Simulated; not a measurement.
The same redistribution along the group O, S, Se.

Gas-phase electronic energies from the program, PBE0-D4/def2-TZVP geometries. CCSD(T)/CBS is the MP2 limit (def2-TZVPP, def2-QZVPP) plus CCSD(T) − MP2 in def2-TZVPP, frozen cores. DFT in def2-TZVPP. For Se outer-core shells are correlated without core-valence functions, which leaves a few kJ/mol of doubt a bond. Scalar relativity is left out up to krypton.

| reaction | ωB97M-V (kJ/mol) | MP2/CBS(def2) (kJ/mol) | B2PLYP (kJ/mol) | ωB97X-V (kJ/mol) |
| --- | --- | --- | --- | --- |
| `CO[SiH3]` + `C#CC(=C)[SiH3]` → `C#CO[SiH3]` + `C=C(C)[SiH3]` | 21 | 30 | 28 | 21 |
| `CS[SiH3]` + `C#CC(=C)[SiH3]` → `C#CS[SiH3]` + `C=C(C)[SiH3]` | 12 | 13 | 14 | 12 |
| `C[Se][SiH3]` + `C#CC(=C)[SiH3]` → `C#C[Se][SiH3]` + `C=C(C)[SiH3]` | 18 | 20 | 22 | 18 |

(1) Give the CCSD(T)/CBS values in the same order. (Estimate.)

Largest T1 diagnostic: 0.013, for `C#CS[SiH3]`.

Answers

(1) The calculation gave: 28, 14, 20 kJ/mol.

Wall times of runs on species here: PBE0-D4/def2-TZVP vibrational analysis (7 runs), 39 s to 4 min each. They ran on 2 to 4 threads of various Arm Neoverse and Intel Xeon processors (where recorded). Some shared hosts; development build.
